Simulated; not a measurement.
Isomers of C3H9ClSi, relaxed with PBE0-D4/def2-TZVP; electronic energies, one conformer each and not always the lowest. Functionals use def2-TZVPP; CBS adds triple-zeta CCSD(T) − MP2 to the MP2 limit of def2-TZVPP and def2-QZVPP.

(1) Order them by energy at frozen-core CCSD(T)/CBS, lowest first. (Best estimate.)
A. `C[SiH](C)CCl`
B. `CC(C)[SiH2]Cl`
C. `C[Si](C)(C)Cl`
D. `CC([SiH3])CCl`

(2) How do PBE-D4, B3LYP-D4, PBE0-D4, ωB97M-V place them (kJ/mol, against `C[Si](C)(C)Cl`)? (An estimate is asked.)

## Answers

(1) C (0.0 kJ/mol), B (111.7 kJ/mol), A (186.5 kJ/mol), D (270.2 kJ/mol).

(2) The program gave:
```csv
isomer,PBE-D4,B3LYP-D4,PBE0-D4,ωB97M-V
`C[SiH](C)CCl`,179.9,183.4,185.5,187.7
`CC([SiH3])CCl`,264.4,269.0,270.9,275.7
`CC(C)[SiH2]Cl`,112.9,112.8,113.7,116.0
```

B3LYP here is the variant with VWN-RPA as its local correlation; programs differ in this.

Wall-clock times of runs on species here: CCSD(T)/def2-TZVPP single point (4 runs), 6 to 16 min each. They ran on 4 threads of various AMD EPYC, Arm Neoverse and Intel Xeon processors. Shared hosts; development build.
